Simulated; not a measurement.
Consider the substitution at a C–Al bond: `C[CH](C)[Al]([CH3])[Br]` + `CC(C)(C)N` → `CC(C)NC(C)(C)C` + `[CH3][AlH][Br]`.

Program: an electronic-structure code. Geometries: PBE0-D4/def2-TZVP. ΔE: electronic, gas phase. CCSD(T)/CBS adds triple-zeta CCSD(T) − MP2 to the extrapolated MP2 energy (def2 sets, frozen cores). DFT in def2-TZVPP. For Br outer-core shells are correlated without core-valence functions, which leaves a few kJ/mol of doubt a bond. Scalar relativity is left out up to krypton. Each species was taken in one conformer, which may not be the lowest.

`C[CH](C)[Al]([CH3])[Br]`:

```xyz
16

C    -0.836    1.578   -1.182
C    -0.273    0.226   -0.759
C     1.195    0.077   -1.172
Al   -0.480   -0.207    1.145
C     0.133   -1.850    1.985
Br   -1.483    1.323    2.500
H    -0.722    1.733   -2.262
H    -1.897    1.677   -0.943
H    -0.319    2.401   -0.680
H    -0.838   -0.562   -1.282
H     1.315    0.201   -2.255
H     1.825    0.838   -0.697
H     1.610   -0.901   -0.910
H    -0.676   -2.324    2.548
H     0.517   -2.573    1.261
H     0.930   -1.638    2.705
```

`CC(C)(C)N`:

```xyz
16

C     0.694    0.861   -1.030
C     0.043    0.075    0.101
C     0.864   -1.171    0.406
C    -1.377   -0.327   -0.300
N     0.069    0.920    1.295
H     1.709    1.151   -0.754
H     0.126    1.772   -1.245
H     0.733    0.269   -1.947
H     0.420   -1.736    1.232
H     1.881   -0.895    0.692
H     0.910   -1.832   -0.463
H    -1.863   -0.883    0.508
H    -1.383   -0.959   -1.193
H    -1.983    0.559   -0.511
H    -0.366    0.435    2.073
H    -0.477    1.761    1.137
```

`CC(C)NC(C)(C)C`:

Cartesian coordinates in Å:
```
C -1.143 0.895 1.651
C -0.286 -0.343 1.379
C 0.493 -0.721 2.629
N 0.666 -0.252 0.287
C 0.258 -0.051 -1.104
C -0.063 1.408 -1.453
C -0.938 -0.936 -1.428
C 1.446 -0.491 -1.957
H -1.746 0.751 2.552
H -1.828 1.110 0.831
H -0.512 1.776 1.806
H -0.961 -1.174 1.148
H 1.074 -1.628 2.458
H -0.177 -0.883 3.477
H 1.187 0.080 2.906
H 1.408 0.396 0.523
H -0.261 1.515 -2.523
H 0.785 2.053 -1.207
H -0.935 1.779 -0.914
H -0.729 -1.976 -1.165
H -1.152 -0.890 -2.498
H -1.839 -0.619 -0.897
H 1.679 -1.541 -1.768
H 2.334 0.099 -1.711
H 1.240 -0.357 -3.022
```

`[CH3][AlH][Br]`:

Cartesian coordinates in Å:
```
C 0.822 -0.359 -0.319
Al -0.935 0.248 0.230
Br -1.109 1.987 1.671
H 0.962 -1.413 -0.054
H 1.628 0.218 0.137
H 0.927 -0.295 -1.408
H -2.296 -0.387 -0.257
```

```csv
species,r2SCAN-D4 energy (Eh)
`C[CH](C)[Al]([CH3])[Br]`,-2975.04160
`CC(C)(C)N`,-213.75786
`CC(C)NC(C)(C)C`,-331.65638
`[CH3][AlH][Br]`,-2857.12209
```

Question: Work out ΔE.

Answer: ΔE = (-331.65638) + (-2857.12209) − (-2975.04160) − (-213.75786) = 0.02099 Eh = +0.57 eV. CCSD(T)/CBS gives +0.55 eV.

Largest T1 diagnostic among the species: 0.009.

At CCSD(T), def2-SVP lies −0.19 eV from the extrapolated value and def2-TZVPP −0.03 eV. Leaving LDA and LC-ωPBE aside and taking each functional with its dispersion term where it has one, the values, not all of them listed here, spread over 0.14 eV, from B97M-V to B2PLYP. LDA lies −0.19 eV from PBE without D4.

Wall times of runs on species here (7 to 25 atoms): LC-wPBE/def2-TZVPP single point (3 runs), 1.9 to 4.4 s each on 2 to 6 threads, plus one NVIDIA H100 GPU for 2 of the runs; CCSD(T)/def2-SVP single point (4 runs), 2 to 10 s each on 2 to 6 threads, plus one NVIDIA H100 GPU for 2 of the runs; r2SCAN-D4/def2-TZVPP single point (4 runs), 3.3 to 6.5 s each on 2 to 6 threads, plus one NVIDIA H100 GPU for 2 of the runs; B97M-V/def2-TZVPP single point (4 runs), 3.8 to 14 s each on 2 to 6 threads, plus one NVIDIA H100 GPU for 2 of the runs; CCSD(T)/def2-TZVPP single point (4 runs), 3.7 s to 10 min each on 2 to 6 threads, plus one NVIDIA H100 GPU for 3 of the runs; PBE0-D4/def2-TZVP vibrational analysis (3 runs), 62 s to 5.1 min each on 2 to 4 threads, plus one NVIDIA H100 GPU for one of the runs. The processor was AMD EPYC 7R13 (where recorded). Some hosts and some GPUs were shared, so the times are rough. The program was a development build.
